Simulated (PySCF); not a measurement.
**Correlation energy of Po⁶⁷⁺ (polonium, charge +67)**

[Ne] 3s2 3p5, 2P determinant. All numbers are calculated (PySCF 2.14, no relativity, point nucleus, in an uncontracted even-tempered set (16 s from 20 bohr⁻², ratio 2.5; 10 p from 26 bohr⁻², ratio 2.5; 4 d from 110 bohr⁻², ratio 2.7; 4 f from 160 bohr⁻², ratio 2.7)). Frozen: 1s2; 15 electrons correlated; the 17 highest virtual orbitals of each spin left out.

```json
{"level": "CCSD", "correlation energy (mhartree)": "-593.96"}
{"level": "(T)", "correlation energy (mhartree)": "-0.57"}
{"level": "CCSD(T)", "correlation energy (mhartree)": "-594.53"}
```

Diagnostics: T1 = 0.00028, D1 = 0.0014, largest double amplitude 0.017.

A non-relativistic calculation at this Z misses sizeable relativistic shifts. Spin-orbit coupling, absent here, splits the open shell strongly.

Cost of the coupled-cluster step: about 40 core-seconds, for 15 correlated electrons.

Iterations:

```
CC2 = 0
CCSD nocc = (np.int64(8), np.int64(7)), nmo = (76, 76)
frozen orbitals [[0, 77, 78, 79, 80, 81, 82, 83, 84, 85, 86, 87, 88, 89, 90, 91, 92, 93], [0, 77, 78, 79, 80, 81, 82, 83, 84, 85, 86, 87, 88, 89, 90, 91, 92, 93]]
max_cycle = 100
direct = 0
conv_tol = 1e-08
conv_tol_normt = 1e-06
diis_space = 8
diis_start_cycle = 0
Init t2, MP2 energy = -0.582589918833073
Init E_corr(UCCSD) = -0.582589918833324
cycle = 1  E_corr(UCCSD) = -0.592274308921298  dE = -0.00968439009  norm(t1,t2) = 0.00471192
cycle = 2  E_corr(UCCSD) = -0.59370887980812  dE = -0.00143457089  norm(t1,t2) = 0.000786226
cycle = 3  E_corr(UCCSD) = -0.59396225222208  dE = -0.000253372414  norm(t1,t2) = 0.000143718
cycle = 4  E_corr(UCCSD) = -0.593958553396389  dE = 3.69882569e-06  norm(t1,t2) = 5.09862e-06
cycle = 5  E_corr(UCCSD) = -0.593958581658671  dE = -2.82622817e-08  norm(t1,t2) = 2.80032e-07
cycle = 6  E_corr(UCCSD) = -0.593958585712435  dE = -4.05376366e-09  norm(t1,t2) = 8.29327e-09
UCCSD converged
E(UCCSD) = -15511.96573936456  E_corr = -0.5939585857124348
UCCSD(T) correction = -0.000572511449690079
```

At this charge a non-relativistic calculation is a model, useful for the Z dependence of the correlation energy.
